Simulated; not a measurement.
Values are calculated unless marked as measured or tabulated.
Q: Orbital eigenvalues (eV) of neutral hassium, [Rn] 5f14 6d6 7s2, of relativity; Dirac values are averaged over j with weights 2j + 1. Spin-unpolarised spherical Kohn-Sham, PBEsol, point nucleus unless stated (finite: rms radius 5.9666 fm), a radial shooting solver on a logarithmic mesh with Libxc functionals. A level marked "c x" has the speed of light scaled by that factor and shares open shells by 2j + 1; other Dirac levels either fill j = l - 1/2 first or share by 2j + 1.

shell       non-rel.
4p           -1667.2
4d           -1348.5
4f           -900.03
5s           -428.68
5p           -356.07
5d           -224.85
6s           -63.915
5f           -60.461
6p           -41.505
6d           -8.3526
7s           -4.5994
7p (empty)   -1.4474

Give the values at the level "Dirac, c x 3".

A: 
shell       Dirac, c x 3  change of magnitude (%)
4p               -1689.8                    +1.35
4d               -1348.4                    -0.01
4f               -892.80                    -0.80
5s               -443.79                    +3.52
5p               -361.72                    +1.59
5d               -224.24                    -0.27
6s               -66.602                    +4.20
5f               -58.582                    -3.11
6p               -42.132                    +1.51
6d               -8.0267                    -3.90
7s               -4.7685                    +3.68
7p (empty)       -1.4105                    -2.55

Timing: of two timed runs behind this, the shorter took 0.21 s of wall time and the longer 0.34 s, on one thread (processor not recorded).
